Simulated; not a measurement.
Reaction (redistribution): `BC(B)[SiH3]` + `N[AsH]O` → `B[AsH]N` + `BC(O)[SiH3]`

Computed with an electronic-structure code on PBE0-D4/def2-TZVP structures; ΔE is electronic, products minus reactants. CCSD(T)/CBS adds triple-zeta CCSD(T) − MP2 to the extrapolated MP2 energy (def2 sets, frozen cores). Functionals use def2-TZVPP. For As outer-core shells are correlated without core-valence functions, which leaves a few kJ/mol of doubt a bond. Scalar relativity is left out up to krypton. One conformer a species, not always the lowest.

`BC(B)[SiH3]`:

Cartesian coordinates in Å:
```
B 0.000 0.277 -1.663
C 0.242 -0.555 -0.403
B -1.045 -0.949 0.349
Si 0.681 0.663 1.003
H 0.610 0.057 -2.670
H -0.824 1.147 -1.658
H 1.020 -1.319 -0.447
H -1.141 -2.013 0.887
H -1.952 -0.168 0.421
H 0.261 2.048 0.694
H 2.145 0.582 1.225
H 0.002 0.229 2.261
```

`N[AsH]O`:

Cartesian coordinates in Å:
```
N 0.518 0.771 0.880
As -0.837 -0.321 0.324
O -0.371 -0.762 -1.369
H 0.384 1.741 0.631
H 1.452 0.474 0.633
H -0.172 -1.572 0.881
H -0.974 -0.331 -1.980
```

`B[AsH]N`:

Cartesian coordinates in Å:
```
B -1.141 0.510 0.793
As -0.120 -0.980 0.001
N 1.419 -0.265 -0.748
H -0.589 1.453 1.277
H -2.322 0.373 0.912
H -0.951 -1.171 -1.255
H 2.238 -0.661 -0.309
H 1.466 0.742 -0.670
```

`BC(O)[SiH3]`:

```xyz
11

B     1.331    0.091    0.708
C    -0.104   -0.394    0.676
O    -1.024    0.245    1.528
Si   -0.370    0.136   -1.184
H     2.140   -0.533    0.080
H     1.630    1.121    1.232
H    -0.228   -1.485    0.630
H    -1.917    0.002    1.271
H    -1.840    0.332   -1.302
H     0.305    1.416   -1.528
H     0.079   -0.932   -2.111
```

```tsv
level	ΔE (kcal/mol)
PBE-D4	30.9
revPBE-D4	31.3
HF/def2-SVP	30.0
CCSD/def2-SVP	30.5
```

Question: What does CCSD(T)/CBS give? (An estimate is asked.)

Answer: The calculation gave: +34.1 kcal/mol. The listed levels differ from it by -3.2, -2.8, -4.1, -3.6 kcal/mol.

Question: What do rigid-rotor, harmonic-oscillator terms from PBE0-D4/def2-TZVP frequencies (298.15 K, 1 bar) make of the CCSD(T)/CBS value? (Best estimate.)

Answer: Computed: ΔZPE = -0.7 kcal/mol, ΔH = +33.6 kcal/mol, ΔS = 5 J/(mol·K), ΔG = +33.3 kcal/mol.

Largest T1 diagnostic among the species: 0.014.

From PBE to PBE0 (25 % exact exchange), in def2-TZVPP and without D4, ΔE moves by +1.2 kcal/mol. Leaving LDA and LC-ωPBE aside and taking each functional with its dispersion term where it has one, the values, not all of them listed here, spread over 3.9 kcal/mol, from PBE-D4 to ωB97M-V.

CCSD(T)/CBS has its own doubt, a few kJ/mol and more with outer-core shells, so smaller differences from it don't rank the levels.

Wall-clock times of runs on species here (7 to 12 atoms): revPBE-D4/def2-TZVPP single point (4 runs), 1.4 to 2.9 s each; LC-wPBE/def2-TZVPP single point (4 runs), 1.9 to 3.7 s each; CCSD(T)/def2-SVP single point (4 runs), 2.2 to 4.6 s each; B97M-V/def2-TZVPP single point (4 runs), 4.9 to 14 s each; PBE0-D4/def2-TZVP relaxation (4 runs), 18 to 60 s each; CCSD(T)/def2-TZVPP single point (4 runs), 48 s to 7.9 min each. They ran on 2 threads of various AMD EPYC and Arm Neoverse processors. The hosts were shared with other jobs. The program was a development build.
